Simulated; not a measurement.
Consider the ligand exchange at a B–F bond: `CB(F)[SiH3]` + `C=N` → `C=NB(C)[SiH3]` + H–F.

Gas-phase electronic energies from the program, PBE0-D4/def2-TZVP geometries. CBS: MP2 limit from def2 TZ/QZ plus the TZ coupled-cluster correction, frozen cores. This one scheme is used for every species. DFT in def2-TZVPP. One conformer a species, not always the lowest.

Is it downhill or uphill in electronic energy at CCSD(T)/CBS, and by how much? (Best estimate.)

The program gave: Uphill: ΔE = +18.3 kJ/mol.

What do these levels give: ωB97M-V, B2PLYP, CCSD(T)/def2-TZVPP, HF/def2-QZVPP, SCS-MP2/def2-QZVPP, CCSD/CBS(def2)? (Best estimate.)

The program gave: ωB97M-V 25.7, B2PLYP 22.6, CCSD(T)/def2-TZVPP 23.1, HF/def2-QZVPP 57.0, SCS-MP2/def2-QZVPP 21.7, CCSD/CBS(def2) 24.0 kJ/mol.

Largest T1 diagnostic among the species: 0.015.

From PBE to PBE0 (25 % exact exchange), in def2-TZVPP and without D4, ΔE moves by +6.8 kJ/mol. In def2-TZVPP, CCSD(T) changes the Hartree–Fock value by −34.1 kJ/mol (the triples alone add −5.7 kJ/mol) and MP2 changes it by −43.4 kJ/mol.

Wall times of runs on species here (2 to 13 atoms): PBE0-D4/def2-TZVPP single point (4 runs), 0.15 to 4 s each; CCSD(T)/def2-TZVPP single point (4 runs), 0.25 s to 2.4 min each. They ran on 2 to 4 threads of Intel Xeon Platinum 8175M (where recorded). Some hosts were shared with other jobs. The program was a development build.
